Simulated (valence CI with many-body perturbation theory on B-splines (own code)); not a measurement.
The numbers below are computed, except where a source is named.
## Th18+: what the settings do

Method: configuration interaction combined with many-body perturbation theory (CI+MBPT): four valence electrons over a frozen Dirac-Fock core [Xe] 4f14, radial functions for each j: 6 s, 6 p, 5 d, 5 f, 1 g, with the one-electron correlation potential Σ1 (screened to all orders), the two-electron term Σ2, the three-electron term Σ3, Breit, model QED; selected single and double excitations, second order for the rest, scaled by the run's own slope (own B-spline code, finite nucleus).

No measured spectrum was set against this ion. As an estimate, terms of the open shell hold to 2 to 4 % of their energy, and close levels can change places. Only levels of the ground parity were solved; by the run's estimate the other parity begins above the list, which can be wrong where configurations are misplaced.

The reference run has the lowest level (5d3/2^4) J=0 and an ionisation energy of 425.559 eV. Its largest variational space holds 9189 state functions.

Levels are named by their leading jj configuration (3d3/2^4 stands for four electrons in 3d with j = 3/2), which in mixed levels can hold well under half, so a name can repeat and another be missing. Letters in brackets count levels of one name in rising energy.

Changed runs:
A. correlating orbitals by l 3 3 3 3 1 → 4 4 0 0 0; size limit of the variational space 10000 → 3000; second order for the rest on → off
B. shift of the energy in Σ1 (hartree) 0 → -8.067
C. scale of Σ1 1 → 0.9
D. Davidson tolerance 2e-05 → 0.03 (bad on purpose)

Excitation energies of the reference run in cm⁻¹, and shifts in cm⁻¹:

```
                    Level  Reference       A       C         D
      (5d3/2^3 5d5/2) J=1      52921    -473    -114      -0.5
      (5d3/2^3 5d5/2) J=2      73956     +29    -130      -0.7
      (5d3/2^3 5d5/2) J=4      74710    +382    -116      -0.9
      (5d3/2^3 5d5/2) J=3      80572    +359    -126      -1.0
(5d3/2^2 5d5/2^2) J=0 [a]     122106    -368    -224         0
(5d3/2^2 5d5/2^2) J=2 [a]     125614    +310    -212      -0.5
(5d3/2^2 5d5/2^2) J=4 [a]     127130    -119    -229      -0.5
(5d3/2^2 5d5/2^2) J=3 [a]     129309     +83    -225      -0.8
    (5d3/2^2 5d5/2^2) J=5     137837    +456    -228      -1.2
    (5d3/2^2 5d5/2^2) J=1     142347    +527    -231      -1.0
    (5d3/2^2 5d5/2^2) J=6     144025    +695    -230      -1.1
(5d3/2^2 5d5/2^2) J=3 [b]     150292   +1026    -225      -1.2
   Ionisation energy (eV)    425.559  -0.080  -0.214  +3.1e-05
```

Run B ends with another lowest level, (5d5/2^4) J=4, and an ionisation energy of 413.628 eV.

Cost: 5 timed runs behind this needed 46 to 63 s of wall time each (median 62 s), on one thread of Arm Neoverse V1. The hosts were shared with other jobs.
